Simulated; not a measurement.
Trial structure: BeH2 (intended: SMILES [BeH2]), all coordinates scaled by 0.88.

```xyz
3

Be     0.0008    -0.0002     0.0000
H      0.4774    -0.6178     0.8094
H     -0.4782     0.6180    -0.8094
```
Charge 0, spin multiplicity 1.

Q: What does the optimisation end at, by CCSD(T)/def2-TZVP, restricted, no frozen orbitals as run?

A: After 5 energy evaluations the energy has fallen by 0.90 eV and the intended bonds are there. The end point (D∞h): minimum.

Final geometry:
Bonds (Å): Be1–H2 1.333, Be1–H3 1.333; angles (°): H2–Be1–H3 180.0.

Bonds are judged by distance (1.2 times the sum of covalent radii, 1.32 for bridging hydrogen, 1.5 where pieces are held stiffly; atoms across a flat four-ring of two O, N, S or halogen bridges, and doubly bridged s-block atoms, are not joined).
